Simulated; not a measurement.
All-electron atom: the vanadium ion V4+ in [Ar] 3d1. Method: non-relativistic Kohn-Sham, PBEsol, spin-polarised, spherical densities, point nucleus; open shells are filled with parallel spins first; computed with a radial shooting solver on a logarithmic mesh with Libxc functionals.

Radial electron density D(r) = 4 pi r^2 rho(r):

r (bohr),D(r) (e/bohr),spin D(r)
0.0035,1.070,-0.0000314
0.004449,1.655,-0.0000485
0.005656,2.531,-0.0000741
0.007132,3.761,-0.000110
0.009067,5.561,-0.000163
0.01153,8.029,-0.000235
0.01454,11.12,-0.000326
0.01848,15.01,-0.000440
0.02349,19.32,-0.000570
0.02986,23.41,-0.000703
0.03766,26.31,-0.000824
0.04788,27.28,-0.000945
0.06086,25.86,-0.00108
0.07676,23.06,-0.00120
0.09758,20.90,-0.000847
0.124,21.79,0.00182
0.1564,25.63,0.0115
0.1989,29.36,0.0394
0.2528,28.17,0.103
0.3188,21.25,0.219
0.4053,12.67,0.405
0.5152,8.736,0.641
0.6498,9.866,0.847
0.826,11.09,0.926
1.05,8.779,0.805
1.324,4.693,0.550
1.684,1.575,0.272
2.14,0.3283,0.0930
2.699,0.04516,0.0214
3.431,0.003511,0.00255

D(r) has 3 maxima, at r = 0.0467, 0.215, 0.806 bohr, and minima at 0.104, 0.532 bohr, inside which lie 2.13, 10.42 electrons.

Time and hardware: the calculation behind this took 0.12 s (wall time) on one thread (processor not recorded).
